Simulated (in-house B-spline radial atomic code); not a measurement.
Removing one electron from Lr II (Lr+)

Closed shell [Rn] 5f14 7s2. Computed with a B-spline radial code for spherical atoms: Koopmans values of Dirac-Hartree-Fock plus a diagonal self-energy, in second order or with its direct term screened (direct RPA, with the hole-particle interaction, or full time-dependent Hartree-Fock), linearised in energy; no-pair Dirac-Coulomb Hamiltonian, finite nucleus. Shifts add to the Koopmans value (the ΔSCF shift is orbital relaxation alone); the final value takes TDHF screening with Breit and QED.

Command:
```bash
python run_mb.py task.json out
```
Settings (nuclear radius in fm, box in bohr, cutoff in hartree):
```
basis_form          2
Z                   103
core_configuration  [Rn] 5f14 7s2
rms_radius          5.94651
mass_number         266
speed_of_light      137.036
box_radius          21.062
lmax                7
intervals           64
virtual_cutoff      42436.0
```

Time taken, with all properties: 80 s on 1 thread of Intel(R) Xeon(R) Platinum 8488C, on a shared host.

Energies in eV:

| subshell | Koopmans | ΔSCF shift | second order | direct RPA | hole-particle | TDHF | Breit + QED | final |
| --- | --- | --- | --- | --- | --- | --- | --- | --- |
| 7s1/2 | 13.297 | -0.176 | ? | ? | ? | ? | ? | ? |

Task: What does the self-energy do to 7s1/2?

Result: It shifts the removal energy by 1.537 eV in second order, 0.769 with direct RPA, 0.830 with the hole-particle term and 0.982 with TDHF screening (quasi-particle weight 0.942); Breit and QED add -0.035 eV. The final value is 14.244 eV, against 14.54 ± 0.04 eV (NIST, tabulated theory).
